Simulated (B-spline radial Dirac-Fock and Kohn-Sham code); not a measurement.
# Elastic electron scattering at 200 keV, Yb to Th

Level of theory: relativistic (Dirac) partial waves in the static field of the Dirac-Fock atom with Furness-McCarthy exchange, without polarisation or absorption potentials; a B-spline atomic structure program. σ_tr1 and σ_tr2 weight the cross section with 1 − P₁ and 1 − P₂ of cos θ; "backward" is the share scattered beyond 90°.

| Z | element | σ (a₀²) | σ_tr1 (a₀²) | σ_tr2 (a₀²) | backward (%) | dσ/dΩ at 90° (a₀²/sr) |
| --- | --- | --- | --- | --- | --- | --- |
| 70 | Yb | 0.476 | 0.00141 | 0.00342 | 0.030 | 4.83e-05 |
| 71 | Lu | 0.489 | 0.00145 | 0.00351 | 0.030 | 5.04e-05 |
| 72 | Hf | 0.497 | 0.00149 | 0.00360 | 0.031 | 5.25e-05 |
| 73 | Ta | 0.504 | 0.00153 | 0.00368 | 0.032 | 5.47e-05 |
| 74 | W | 0.509 | 0.00157 | 0.00377 | 0.034 | 5.70e-05 |
| 75 | Re | 0.514 | 0.00162 | 0.00386 | 0.035 | 5.93e-05 |
| 76 | Os | 0.518 | 0.00166 | 0.00395 | 0.036 | 6.17e-05 |
| 77 | Ir | 0.521 | 0.00170 | 0.00404 | 0.037 | 6.42e-05 |
| 78 | Pt | 0.512 | 0.00175 | 0.00413 | 0.040 | 6.67e-05 |
| 79 | Au | 0.514 | 0.00179 | 0.00422 | 0.041 | 6.93e-05 |
| 80 | Hg | 0.528 | 0.00183 | 0.00432 | 0.042 | 7.20e-05 |
| 81 | Tl | 0.554 | 0.00188 | 0.00441 | 0.042 | 7.47e-05 |
| 82 | Pb | 0.576 | 0.00193 | 0.00450 | 0.042 | 7.75e-05 |
| 83 | Bi | 0.594 | 0.00197 | 0.00460 | 0.042 | 8.04e-05 |
| 84 | Po | 0.611 | 0.00202 | 0.00469 | 0.043 | 8.33e-05 |
| 85 | At | 0.625 | 0.00207 | 0.00478 | 0.044 | 8.63e-05 |
| 86 | Rn | 0.639 | 0.00212 | 0.00488 | 0.045 | 8.93e-05 |
| 87 | Fr | 0.696 | 0.00217 | 0.00497 | 0.043 | 9.25e-05 |
| 88 | Ra | 0.744 | 0.00222 | 0.00507 | 0.042 | 9.56e-05 |
| 89 | Ac | 0.772 | 0.00227 | 0.00516 | 0.042 | 9.89e-05 |
| 90 | Th | 0.793 | 0.00232 | 0.00526 | 0.042 | 0.000102 |

Values without a named source are computed, but for edge energies of neutral atoms, which are taken from tables.
